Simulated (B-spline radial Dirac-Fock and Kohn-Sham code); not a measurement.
**Electron-impact ionisation of Ac**

System: atomic actinium, [Rn] 6d1 7s2.

The computed values come from a radial finite-basis atomic code: the relativistic binary-encounter-Bethe (RBEB) model with Dirac-Fock orbital kinetic energies; direct ionisation only. For shells bound by less than 100 eV the term U + B of the denominator is divided by n when n is 3 or more, and by 2 for n = 1, 2 in singly charged ions. Excitation-autoionisation and multiple ionisation are left out; it is a semi-empirical estimate, least reliable for totals near the maximum.

Orbital inputs (open shells are filled statistically over j, and the NIST value is set on the highest orbital of the configuration average):

| subshell | N | B (eV) | source of B | U (eV) |
| --- | --- | --- | --- | --- |
| 1s | 2 | 106755.0 | tabulated edge | 157513.2 |
| 2s | 2 | 19840.0 | tabulated edge | 38823.4 |
| 2p1/2 | 2 | 19083.0 | tabulated edge | 38625.3 |
| 2p3/2 | 4 | 15871.0 | tabulated edge | 25521.4 |
| 3s | 2 | 5002.0 | tabulated edge | 12424.8 |
| 3p1/2 | 2 | 4656.0 | tabulated edge | 12232.6 |
| 3p3/2 | 4 | 3909.0 | tabulated edge | 8955.0 |
| 3d3/2 | 4 | 3370.0 | tabulated edge | 8740.8 |
| 3d5/2 | 6 | 3219.0 | tabulated edge | 8107.8 |
| 4s | 2 | 1269.0 | tabulated edge | 4187.6 |
| 4p1/2 | 2 | 1080.0 | tabulated edge | 4025.7 |
| 4p3/2 | 4 | 890.0 | tabulated edge | 3066.1 |
| 4d3/2 | 4 | 675.0 | tabulated edge | 2812.1 |
| 4d5/2 | 6 | 639.0 | tabulated edge | 2622.7 |
| 4f5/2 | 6 | 319.0 | tabulated edge | 2233.2 |
| 4f7/2 | 8 | 319.0 | tabulated edge | 2169.4 |
| 5s | 2 | 272.0 | tabulated edge | 1198.7 |
| 5p1/2 | 2 | 215.0 | tabulated edge | 1085.3 |
| 5p3/2 | 4 | 188.9 | Dirac-Fock −ε | 830.9 |
| 5d3/2 | 4 | 96.66 | Dirac-Fock −ε | 634.6 |
| 5d5/2 | 6 | 90.18 | Dirac-Fock −ε | 587.7 |
| 6s | 2 | 50.38 | Dirac-Fock −ε | 266.8 |
| 6p1/2 | 2 | 31.30 | Dirac-Fock −ε | 212.5 |
| 6p3/2 | 4 | 23.85 | Dirac-Fock −ε | 152.5 |
| 6d3/2 | 0.4 | 5.57 | NIST ionisation energy + computed splitting | 52.74 |
| 6d5/2 | 0.6 | 5.38 | NIST ionisation energy | 47.44 |
| 7s | 2 | 5.38 | NIST ionisation energy | 30.71 |

Inner-shell cross sections in barn (the model is not trusted for the total of d- and f-block atoms):

| T (eV) | K | L1 | L2 | L3 | M4 | M5 |
| --- | --- | --- | --- | --- | --- | --- |
| 5000 | – | – | – | – | 1240 | 2320 |
| 10000 | – | – | – | – | 3060 | 5200 |
| 15000 | – | – | – | – | 3490 | 5820 |
| 20000 | – | 0.316 | 2.08 | 37.8 | 3530 | 5830 |
| 30000 | – | 21.0 | 24.7 | 109 | 3330 | 5430 |
| 50000 | – | 44.4 | 48.9 | 168 | 2830 | 4580 |
| 100000 | – | 59.1 | 63.4 | 191 | 2120 | 3390 |
| 200000 | 1.27 | 60.8 | 64.6 | 182 | 1590 | 2540 |
| 300000 | 2.20 | 60.1 | 63.7 | 175 | 1400 | 2220 |
| 1e+06 | 4.95 | 64.6 | 67.9 | 178 | 1210 | 1910 |
